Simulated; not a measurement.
Isoelectronic series with 33 electrons, each ion in its NIST ground configuration. Method: Dirac Kohn-Sham, PBEsol, spin-unpolarised, spherical densities, finite nucleus; open shells fill j = l - 1/2 first; Fermi nuclear charge, rms radius of each element as measured or else 0.836 A^(1/3) + 0.57 fm; computed with a radial shooting solver on a logarithmic mesh with Libxc functionals. Total energies (hartree) and mean radii <r> (bohr):

| ion | configuration | E (hartree) | 4p3/2 | 4p1/2 |
|---|---|---|---|---|
| As | [Ar] 3d10 4s2 4p3 | -2259.32306 | 2.570 | 2.516 |
| Nb8+ | [Ar] 3d10 4s2 4p3 | -3799.83140 | 1.152 | 1.133 |
| In16+ | [Ar] 3d10 4s2 4p3 | -5783.31136 | 0.7966 | 0.7793 |
| La24+ | [Ar] 3d10 4s2 4p3 | -8227.8819 | 0.6141 | 0.5967 |
| Tb32+ | [Ar] 3d10 4s2 4p3 | -11159.1767 | 0.5006 | 0.4822 |
| Ta40+ | [Ar] 3d10 4s2 4p3 | -14611.4605 | 0.4223 | 0.4026 |
| Tl48+ | [Ar] 3d10 4s2 4p3 | -18630.8462 | 0.3649 | 0.3434 |
| Ac56+ | [Ar] 3d10 4s2 4p3 | -23279.5268 | 0.3207 | 0.2973 |
| Bk64+ | [Ar] 3d10 4s2 4p3 | -28644.5016 | 0.2857 | 0.2598 |
| Db72+ | [Ar] 3d10 4s2 4p3 | -34850.3053 | 0.2571 | 0.2284 |

Time and hardware: 10 timed runs behind this took 0.07 to 0.08 s of wall time each (median 0.07 s), on one thread (processor not recorded).
